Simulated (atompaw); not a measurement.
LDA (PW92) PAW (atompaw) dataset for tungsten (W), scalar-relativistic all-electron reference.

atompaw 4.2.0.5 input, output lines left out:

```
W 74
LDA-PW scalarrelativistic loggrid 2001 logderivrange -8 5 326
6 6 5 4 0 0
6 0 1.5
6 1 0.5
5 2 4
0 0 0
c
c
c
c
v
v
c
c
c
v
v
c
c
v
c
2
2.45 2.05 1.80 2.25
n
n
y
0.15
n
custom rrkj vanderbiltortho sinc
3 1 ultrasoft
1.90
1.75
1.95
2.45
2.45
2.45
```

(1) Is a potential produced?

Answers

(1) No. atompaw 4.2.0.5 stopped with "atompaw: The overlap operator has at least one negative eigenvalue!": the overlap operator built from these waves and projectors is not positive definite.

Cost: the atompaw run behind this lasted 9.7 s of wall time on one thread (processor not recorded). Command: `atompaw < W.input > W.log`.
